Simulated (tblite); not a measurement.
Parent: `[SiH3:1][CH2:2][SiH2:3][CH2:4][SiH3:5]` with Si1–C2–Si3–C4 -177°, C2–Si3–C4–Si5 51°, C2H12Si3.

The geometries are computed with GFN2-xTB (gas phase). One conformer each, not checked by frequencies here.

```csv
coordinate of the parent,value
Si1–C2,1.895 Å
C2–Si3,1.898 Å
Si3–C4,1.903 Å
C4–Si5,1.898 Å
Si1–C2–Si3,115.3°
C2–Si3–C4,110.4°
Si3–C4–Si5,115.9°
```

Q: How does the shared frame change in `[CH2:1]=[C:2]([CH3:3])[SiH2:4][CH2:5][SiH2:6][CH2:7][SiH3:8]` with C1–C2–Si4–C5 -111°, C2–Si4–C5–Si6 177°, Si4–C5–Si6–C7 -172°, C5–Si6–C7–Si8 -55°, C5H16Si3? Atoms pair as Si1 = Si4, C2 = C5, Si3 = Si6, C4 = C7, Si5 = Si8 (parent first).

A: 
```csv
parent,relative,value in the relative,change
Si1–C2,Si4–C5,1.899 Å,+0.004
C2–Si3,C5–Si6,1.897 Å,-0.001
Si3–C4,Si6–C7,1.903 Å,0.000
C4–Si5,C7–Si8,1.897 Å,-0.001
Si1–C2–Si3,Si4–C5–Si6,114.8°,-0.5
C2–Si3–C4,C5–Si6–C7,110.2°,-0.2
Si3–C4–Si5,Si6–C7–Si8,116.2°,+0.3
```

Of the parent's bonds, Si1–C2 changes most (+0.004 Å). Bonds of the relative outside the shared frame: C1=C2 1.326, C2–C3 1.500, C2–Si4 1.893 Å. Point group C1 → C1.

Q: How does the shared frame change in `[SiH3:1][CH2:2][SiH2:3][CH2:4][SiH2:5][Cl:6]` with Si1–C2–Si3–C4 65°, C2–Si3–C4–Si5 -171°, Si3–C4–Si5–Cl6 180°, C2H11ClSi3? Atoms pair as Si1 = Si5, C2 = C4, Si3 = Si3, C4 = C2, Si5 = Si1 (parent first).

A: 
| parent | relative | value in the relative | change |
| --- | --- | --- | --- |
| Si1–C2 | Si5–C4 | 1.891 Å | -0.004 |
| C2–Si3 | C4–Si3 | 1.901 Å | +0.003 |
| Si3–C4 | Si3–C2 | 1.901 Å | -0.002 |
| C4–Si5 | C2–Si1 | 1.901 Å | +0.003 |
| Si1–C2–Si3 | Si5–C4–Si3 | 115.2° | -0.1 |
| C2–Si3–C4 | C4–Si3–C2 | 109.3° | -1.1 |
| Si3–C4–Si5 | Si3–C2–Si1 | 115.9° | 0.0 |

Of the parent's bonds, Si1–C2, C2–Si3 and C4–Si5 change most and about equally (-0.004 to +0.003 Å). Bonds of the relative outside the shared frame: Si5–Cl6 2.023 Å. Point group C1 → C1.

Q: How does the shared frame change in `[CH3:1][CH:2]([CH3:3])[SiH2:4][CH2:5][SiH2:6][CH2:7][SiH3:8]` with C1–C2–Si4–C5 -56°, C2–Si4–C5–Si6 -169°, Si4–C5–Si6–C7 -164°, C5–Si6–C7–Si8 -53°, C5H18Si3? Atoms pair as Si1 = Si4, C2 = C5, Si3 = Si6, C4 = C7, Si5 = Si8 (parent first).

A: 
```
    parent    relative  value in the relative  change
    Si1–C2      Si4–C5                1.897 Å  +0.002
    C2–Si3      C5–Si6                1.897 Å  -0.001
    Si3–C4      Si6–C7                1.903 Å   0.000
    C4–Si5      C7–Si8                1.897 Å  -0.001
Si1–C2–Si3  Si4–C5–Si6                 114.4°    -0.9
 C2–Si3–C4   C5–Si6–C7                 110.2°    -0.2
Si3–C4–Si5  Si6–C7–Si8                 116.3°    +0.4
```

No shared bond changes by more than 0.004 Å. Bonds of the relative outside the shared frame: C1–C2 1.526, C2–C3 1.527, C2–Si4 1.914 Å. Point group C1 → C1.

Run times: 4 timed runs behind this (GFN2-xTB geometry optimisation; inputs of 17 to 26 atoms) took 1.6 to 2.7 s of wall time each, on one thread of Arm Neoverse N1 or Arm Neoverse V1. The hosts were shared with other jobs.
